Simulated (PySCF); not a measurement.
PySCF input:

```python
from pyscf import gto, scf, dft

mol = gto.M(
    atom='''
    C    -2.43277278    0.10579874   -0.05190472
    C    -0.99922782    0.58830399   -0.06370154
    C    -0.11162489   -0.35959088    0.02596769
    Cl    1.76201171   -0.03261829    0.03417021
    H    -2.95616935    0.42684390   -0.96185182
    H    -2.98740826    0.56219915    0.77821323
    H    -2.57697373   -0.99583124    0.03119948
    H    -0.17189485   -1.44577189    0.10937695
    ''',
    basis='def2-tzvpd',
    charge=-1,
    spin=0,
    verbose=4,
)

mf = scf.RHF(mol).density_fit(auxbasis='def2-universal-jkfit')
mf.conv_tol = 1e-9
mf.max_cycle = 100
mf.max_memory = 1500
mf.kernel()
if not mf.converged:
    mf = mf.newton()
    mf.kernel(mf.make_rdm1())
mf.analyze()
```

Predict the final energy.

-575.40051 Eh (HF/def2-TZVPD).
